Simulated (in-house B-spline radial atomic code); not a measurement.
**The americium ion Am⁶⁺: [Rn] 5f3**

All numbers are computed (Dirac-Kohn-Sham PBEsol, spherical fractional occupations; Fermi nucleus of rms radius 5.9048 fm) with an all-electron radial atomic-structure program (B-spline basis), not measured.

Z_r = [3n² - l(l+1)]/(2<r>); Z_e = n√(-2ε); the last column is Slater's effective charge. Values are occupation-weighted means over j. An effective charge above Z reflects the relativistic contraction of the inner shells.

```tsv
shell	electrons	ε (eV)	<r> (bohr)	Z_r	Z_e	Slater
1s	2	-125120	0.01302	115.19	95.90	94.70
2s	2	-23725	0.05381	111.50	83.52	90.85
2p	6	-19942	0.05044	99.14	76.57	90.85
3s	2	-6113.3	0.1403	96.24	63.59	83.75
3p	6	-5051.5	0.1442	86.70	57.81	83.75
3d	10	-3993.8	0.1329	79.01	51.40	73.85
4s	2	-1647.5	0.3039	78.97	44.02	67.25
4p	6	-1295.1	0.3264	70.47	39.03	67.25
4d	10	-904.11	0.3407	61.63	32.61	55.85
4f	14	-522.85	0.3342	53.86	24.80	44.45
5s	2	-433.93	0.6254	59.96	28.24	37.35
5p	6	-320.74	0.6988	52.23	24.28	37.35
5d	10	-191.88	0.8135	42.41	18.78	23.85
6s	2	-123.63	1.311	41.20	18.09	14.70
6p	6	-92.443	1.533	34.56	15.64	14.70
5f	3	-78.202	1.102	28.58	11.99	16.30
```

The least bound orbital is 5f7/2 at -77.52 eV, while the most diffuse is 6p3/2 (<r> = 1.59 bohr against 1.11 bohr): energy order and size order differ.

Spin-orbit splittings of the orbital energies (j = l + 1/2 above j = l - 1/2 when positive): 2p 4491 eV, 3p 1044 eV, 3d 207.9 eV, 4p 276.7 eV, 4d 50.38 eV, 4f 13.5 eV, 5p 68.85 eV, 5d 10.48 eV, 6p 14.16 eV, 5f 1.595 eV.

For the 1s electron the small component carries 13.7 % of the norm, the zero-frequency Breit interaction raises the level by 572.2 eV, self-energy by 399.5 eV, and vacuum polarisation lowers it by 104.4 eV.

Timing: the run behind this took 2.4 s of wall time on one thread (processor not recorded).
